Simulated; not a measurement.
AlCl₃ (SMILES [Cl][Al]([Cl])[Cl]), singlet, geometry from GFN2-xTB (such geometries of metal compounds can be far from the true shape).

The input:
Input:
```yaml
crystal:
  periodic: [false, false, false]
  atoms:
    - {symbol: Al, position_ang: [0.00007163, -0.00003268, -0.01168397]}
    - {symbol: Cl, position_ang: [0.01172470, 2.02980854, -0.00262734]}
    - {symbol: Cl, position_ang: [1.75194248, -1.02503148, 0.01658624]}
    - {symbol: Cl, position_ang: [-1.76372195, -1.00475207, -0.00502410]}
basis:
  gaussian:
    orbitals: def2-SVP
hamiltonian:
  xc: hf
```

### Question
What does this run give for the number of basis functions, total energy?

### Answer

number of basis functions: 72
total energy: -1620.131907 Ha
